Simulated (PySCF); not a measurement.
PySCF input for Al(H)3(PH3) (AlH6P), SMILES P.[AlH3] (of its parts, which are bonded in the computed structure), neutral, multiplicity 1, PBE0/pcSseg-2. The structure is a stationary point at PBE-D3(BJ)/def2-TZVP.

```python
import numpy as np
from pyscf import gto, scf, dft
from pyscf.prop.nmr import rks as nmr

mol = gto.M(
    atom='''
    Al    0.00000000   -0.00000000    1.37694015
    H     1.38238147   -0.79811831    1.55925448
    H    -0.00000001    1.59623662    1.55925448
    H    -1.38238147   -0.79811831    1.55925447
    P    -0.00000000    0.00000000   -1.13793402
    H     1.07136218    0.61855124   -1.83632504
    H    -1.07136218    0.61855124   -1.83632504
    H     0.00000001   -1.23710249   -1.83632504
    ''',
    basis='pcSseg-2',
    charge=0,
    spin=0,
    max_memory=1600,
    verbose=3,
)
mf = dft.RKS(mol, xc='pbe0').density_fit(auxbasis='def2-universal-jkfit')
mf.grids.level = 3
mf.conv_tol = 1e-10
mf.max_cycle = 100
mf.kernel()
n = nmr.NMR(mf)
n.verbose = 2
n.max_cycle_cphf = 60
sigma = n.kernel()
print('atom   isotropic/ppm   span/ppm')
for i, s in enumerate(sigma):
    w = np.linalg.eigvalsh((s + s.T) / 2)
    print(f'{mol.atom_symbol(i):2s}{i + 1:3d} {w.mean():14.3f} {w[2] - w[0]:11.3f}')
```

It prints:

```
converged SCF energy = -587.133330655314
atom   isotropic/ppm   span/ppm
Al  1        454.006      35.577
H   2         27.288       6.785
H   3         27.288       6.785
H   4         27.288       6.785
P   5        507.439       2.258
H   6         27.719      10.352
H   7         27.719      10.352
H   8         27.719      10.352
```

The run converged.
